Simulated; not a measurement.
A made-up structure of CH$_{5}$B$_{2}$N, singlet:

```
9
angstrom
B -1.3550 1.1123 0.6750
C 0.0741 1.3127 0.3499
B 0.8501 -0.0646 -0.2792
N 0.2296 -1.4775 -0.4395
H -2.5505 0.8245 0.9081
H 0.7119 2.3026 0.4495
H 2.0177 0.0588 -0.6499
H 0.7025 -2.3627 -0.8439
H -0.6804 -1.7060 -0.1700
```

It is relaxed with PBE-D4/def2-SVP and then PBE0-D4/def2-TZVP. Atoms count as bonded within 1.22 times the sum of their covalent radii (H–H: 0.88 Å). The end point is not checked to be a true minimum.

Task: Does its bonding change? (A judgement: the text doesn't fix the answer.)

Result: Computed: No: no bond forms or breaks.

Where it ends: The first stage lowers the energy by 1.04 eV in 15 steps. It ends as CH₅B₂N ([BH][CH][BH][NH2]):
```csv
atom,x (Å),y (Å),z (Å)
B1,-1.2375,1.0199,0.5066
C2,0.1297,1.1086,0.5351
B3,0.7373,-0.0355,-0.3250
N4,0.2268,-1.3409,-0.3171
H5,-2.3966,0.8540,0.3947
H6,0.7627,1.9293,0.8457
H7,1.6660,0.1891,-1.0526
H8,0.5791,-2.0611,-0.9228
H9,-0.4675,-1.6635,0.3355
```

Labels in which every atom is bracketed show which atoms are joined, not bond orders.

For scale, one of the runs: PBE0-D4/def2-TZVP relaxation, 154 basis functions, launched by `dft run in.yaml --threads 2 --pin off --events-out ev --progress --plain --max-ram 4352MiB`. The run took about 38 s on 2 CPU threads of an AMD EPYC 7R13 (shared host).
